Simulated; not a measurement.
C6H29O20Sn12³⁺, relaxed as a singlet with RKS PBE-D4/def2-SVP, starting from the GFN1-xTB geometry. Force threshold 0.03 eV/Å.

In the def2 sets Sn takes a core potential; there is no spin–orbit coupling. Single mean-field runs in def2-SVP are fitted with def2-universal-jkfit.

Start:

Cartesian coordinates in Å:
```
Sn 2.322 0.594 2.139
Sn 2.367 -2.488 1.387
Sn -0.329 -1.198 2.451
Sn 1.336 -1.450 -1.147
Sn -2.437 -0.505 0.210
Sn 2.044 2.509 -0.330
Sn -0.854 2.164 0.824
Sn 3.773 0.110 -1.228
Sn -0.998 -3.152 -0.690
Sn -1.052 -1.124 -3.144
Sn -1.058 1.936 -2.279
Sn 1.592 0.661 -3.451
O 1.153 -0.754 0.966
O 1.079 2.130 1.455
O 3.433 1.154 0.420
O 3.268 -1.608 -0.289
O 0.975 -3.158 -0.017
O -1.404 0.466 1.777
O -1.511 -2.206 1.020
O 2.605 -0.902 -2.638
O 0.166 -2.557 -2.377
O -2.153 1.336 -0.619
O -2.200 -1.587 -1.498
O 0.171 2.885 -0.894
O 2.679 1.708 -2.040
O 0.167 0.152 -1.969
O 3.416 -1.221 2.630
O 0.926 0.039 3.670
O 1.040 -2.827 2.911
O -2.153 0.592 -3.541
O 0.336 -0.544 -4.586
O 0.363 2.288 -3.845
C 3.531 1.739 3.450
C -1.597 -1.766 4.052
C -4.459 -0.616 0.795
C -1.830 3.821 1.687
C -1.686 -5.126 -1.041
C -2.252 3.611 -2.785
H 4.363 -1.267 2.710
H 0.539 0.724 4.203
H 1.431 -2.784 3.778
H -3.088 0.519 -3.383
H 0.039 -0.246 -5.440
H 0.797 3.135 -3.859
H 3.457 1.250 4.404
H 4.519 1.699 3.027
H 3.105 2.726 3.442
H 3.247 -3.826 1.392
H -2.315 -0.972 4.149
H -2.033 -2.698 3.742
H -0.953 -1.864 4.907
H -4.817 0.397 0.835
H -4.957 -1.201 0.041
H -4.462 -1.096 1.758
H 2.766 3.934 -0.162
H -1.254 4.684 1.405
H -2.822 3.827 1.271
H -1.826 3.649 2.749
H 5.293 0.111 -1.754
H -2.731 -5.137 -0.788
H -1.497 -5.292 -2.087
H -1.086 -5.749 -0.400
H -1.851 -2.072 -4.161
H -1.601 4.284 -3.314
H -3.046 3.225 -3.398
H -2.597 4.006 -1.847
H 2.612 0.926 -4.658
```

Task: Estimate the energy that the relaxation releases and the steps that it takes.

Result: 168.5 kcal/mol, in 33 steps; 2.3 min on 11 threads of AMD EPYC 7R13 on a shared host and a whole NVIDIA H100 80GB HBM3. The force fell under the threshold at step 24, but the optimiser went on and released 0.002 eV more. No frequencies were taken in this run, so the end may be a saddle point.

Task: Does the start keep its bonding?

Result: Bonds lost: Sn4–O13, Sn11–O26 (atoms count from 1). Metal–metal contacts that move far: Sn11–Sn12 3.17 to 3.76 Å, Sn10–Sn11 3.18 to 3.76 Å.

Task: Predict the relaxed structure.

Result: 
Cartesian coordinates in Å:
```
Sn 2.474 0.709 2.355
Sn 2.460 -2.535 1.346
Sn -0.367 -1.236 2.711
Sn 1.622 -1.912 -1.815
Sn -2.556 -0.542 0.227
Sn 2.136 2.666 -0.380
Sn -0.854 2.225 1.018
Sn 3.992 0.116 -1.292
Sn -0.973 -3.319 -0.621
Sn -1.145 -1.311 -3.377
Sn -1.319 2.283 -2.281
Sn 1.733 0.674 -3.775
O 1.266 -0.778 1.401
O 1.181 2.178 1.441
O 3.427 1.190 0.411
O 3.214 -1.635 -0.499
O 1.062 -3.109 -0.215
O -1.438 0.389 1.787
O -1.475 -2.169 1.061
O 2.978 -0.900 -3.005
O 0.033 -2.937 -2.628
O -2.042 1.356 -0.565
O -2.038 -1.684 -1.471
O 0.093 2.854 -0.844
O 2.729 1.615 -2.105
O 0.399 -0.203 -2.273
O 3.597 -1.154 2.506
O 0.883 0.220 3.745
O 0.947 -2.986 2.778
O -2.117 0.628 -3.358
O 0.380 -0.669 -4.791
O 0.243 2.241 -3.738
C 3.707 1.942 3.602
C -1.673 -1.761 4.330
C -4.663 -0.606 0.574
C -1.842 3.871 1.956
C -1.784 -5.291 -0.700
C -2.528 3.963 -2.828
H 4.489 -1.291 2.882
H 0.875 0.418 4.701
H 1.007 -3.652 3.491
H -2.531 0.874 -4.212
H 0.426 -0.906 -5.741
H 0.525 3.110 -4.093
H 3.898 1.413 4.554
H 4.655 2.133 3.066
H 3.168 2.890 3.786
H 3.448 -3.931 1.408
H -2.345 -0.904 4.518
H -2.253 -2.652 4.028
H -1.068 -1.979 5.229
H -5.039 0.432 0.625
H -5.131 -1.150 -0.268
H -4.840 -1.136 1.528
H 2.824 4.231 -0.402
H -1.360 4.806 1.615
H -2.909 3.849 1.667
H -1.735 3.755 3.050
H 5.662 0.167 -1.626
H -2.886 -5.212 -0.654
H -1.451 -5.740 -1.654
H -1.389 -5.853 0.166
H -2.219 -2.048 -4.492
H -2.069 4.875 -2.400
H -2.571 4.037 -3.932
H -3.542 3.808 -2.412
H 2.620 1.272 -5.114
```
Bond lengths (bridged metal pairs left out): 54 × O–Sn 2.06 to 2.28 Å; 6 × C–Sn 2.13 to 2.15 Å; 18 × C–H 1.11 Å; 6 × H–O 0.98 Å; 5 × H–Sn 1.70 to 1.72 Å.
